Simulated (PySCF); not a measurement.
Static response to an electric field

Compound: C8H10N2Si.
Atom-mapped SMILES: `[CH2:1]=[C:2]([CH3:3])[C:4]#[C:5][c:6]1[n:7][cH:8][cH:9][n:10]1[SiH3:11]` (hydrogens: H12, H13 on C1; H14, H15, H16 on C3; H17 on C8; H18 on C9; H19, H20, H21 on Si11)

Geometry (PBE0-D3(BJ)/def2-SVP, Å), atoms numbered from 1 in this order:
```
atom  x, y, z in Å
C1     2.7229   -1.7697    0.4978
C2     2.5393   -0.4498    0.3091
C3     3.6688    0.5431    0.2973
C4     1.2325    0.0843    0.1072
C5     0.1379    0.5916   -0.0704
C6    -1.1757    1.0833   -0.2640
N7    -1.5399    2.3266   -0.5073
C8    -2.8950    2.2935   -0.6147
C9    -3.3644    1.0119   -0.4350
N10   -2.2593    0.2249   -0.2079
Si11  -2.1852   -1.5333    0.0942
H12    3.7253   -2.1753    0.6537
H13    1.8826   -2.4672    0.5006
H14    4.6339    0.0421    0.4531
H15    3.5299    1.2984    1.0865
H16    3.7006    1.0834   -0.6615
H17   -3.4758    3.1926   -0.8172
H18   -4.3720    0.6024   -0.4485
H19   -1.5826   -1.7871    1.4297
H20   -3.6026   -1.9858    0.0554
H21   -1.3877   -2.1905   -0.9751
```

Level: CAM-B3LYP/def2-SVPD (PySCF), static field, nuclei fixed, core orbitals frozen in the response. The polarisability tensor in these axes (au):

```
x   199.85 -30.40  14.73
y   -30.40 150.21 -12.74
z    14.73 -12.74  88.41
```

**Question.** Give the principal values, the mean and the anisotropy Δα = √{½[(α1 − α2)² + (α2 − α3)² + (α1 − α3)²]}.

**Answer.** Principal values 85.15, 136.30 and 217.03 au; mean 146.16 au = 21.66 Å³ = 24.10 × 10⁻⁴⁰ C²·m²/J; Δα = 115.17 au (79 % of the mean).

**Question.** What is the dipole moment, and where does it point?

**Answer.** (-0.58, -3.18, 0.51) D, 3.27 D in size, pointing from the negative to the positive side. Measured along this direction, the outermost atoms are H17 at the negative end and H20 at the positive end.

**Question.** Estimate the molar refractivity from the static electronic polarisability.

**Answer.** Lorentz–Lorenz: R = (4π/3)N_A α = 2.5225 cm³/(mol·Å³) × 21.66 Å³ = 54.6 cm³/mol, in the limit of long wavelengths.

**Question.** In a dilute gas of rigid molecules at 250 K, how does the orientational term μ²/3kT compare with the electronic polarisability?

**Answer.** In Gaussian units μ²/3kT = 103.48 Å³ against 21.66 Å³, a ratio of 4.78; the Debye molar polarisation (4π/3)N_A(α + μ²/3kT) is 315.7 cm³/mol, leaving out the vibrational part.

**Question.** Rayleigh depolarisation ratio (linearly polarised light, static tensor)?

**Answer.** ρ = 3Δα²/(45ᾱ² + 4Δα²) = 39789.1/(961281 + 53052.1) = 0.0392.

Geometry: PBE0-D3(BJ)/def2-SVP; no solvent, vibrations or thermal averaging.

Time and hardware: the TDDFT CAM-B3LYP/def2-SVPD run behind this (21 atoms in its input) took 2 min of wall time on one thread of Arm Neoverse V2, with a peak memory of 1.6 GiB. The host was shared, so the time is rough.
